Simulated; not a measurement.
Basis sets compared for the cluster Si₆C (the lowest singlet isomer of a short search). Charge 0, multiplicity 1. Geometry PBE0-D4/def2-SVP. The program on 4 threads of Intel Xeon Platinum 8375C on a shared host; times are rough, and most runs start from earlier orbitals.

```xyz
7

Si   -0.5419   -1.9157   -1.0413
Si   -0.8395   -0.4741    2.0295
Si    0.8981    2.0811   -0.8898
Si    0.7382    0.8968    1.0983
Si   -1.2710    0.5524   -0.3825
Si    0.9664   -0.2084   -1.2566
C     0.0497   -0.9322    0.4424
```

The structure comes from a short search, and lower isomers may exist.

Binding counts from free atoms (Si triplet, C triplet) in the same basis, without a counterpoise term.

```tsv
level	functions	energy (Eh)	HOMO (eV)	LUMO (eV)	binding per atom (eV)	wall time
LDA (SPW92)/def2-TZVP (with forces)	253	-1767.8502	-5.51	-3.41	4.55	2.4 s
PBE-D4/def2-SVP	122	-1773.5197	-5.52	-3.32	3.98	1.6 s
PBE-D4/def2-TZVP	253	-1774.1699	-5.40	-3.26	4.03	3.1 s
PBE0-D4/def2-SVP	122	-1773.6554	-6.39	-2.68	3.82	4 s
PBE0-D4/def2-TZVP	253	-1774.3023	-6.23	-2.59	3.89	7.5 s
```

Estimate the rows for LDA (SPW92)/def2-TZVPD, PBE-D4/def2-TZVPD, PBE0-D4/def2-TZVPD.


```tsv
level	functions	energy (Eh)	HOMO (eV)	LUMO (eV)	binding per atom (eV)	wall time
LDA (SPW92)/def2-TZVPD	295	-1767.8515	-5.51	-3.42	4.55	5.5 s
PBE-D4/def2-TZVPD	295	-1774.1710	-5.41	-3.28	4.03	6 s
PBE0-D4/def2-TZVPD	295	-1774.3033	-6.23	-2.61	3.89	12 s
```
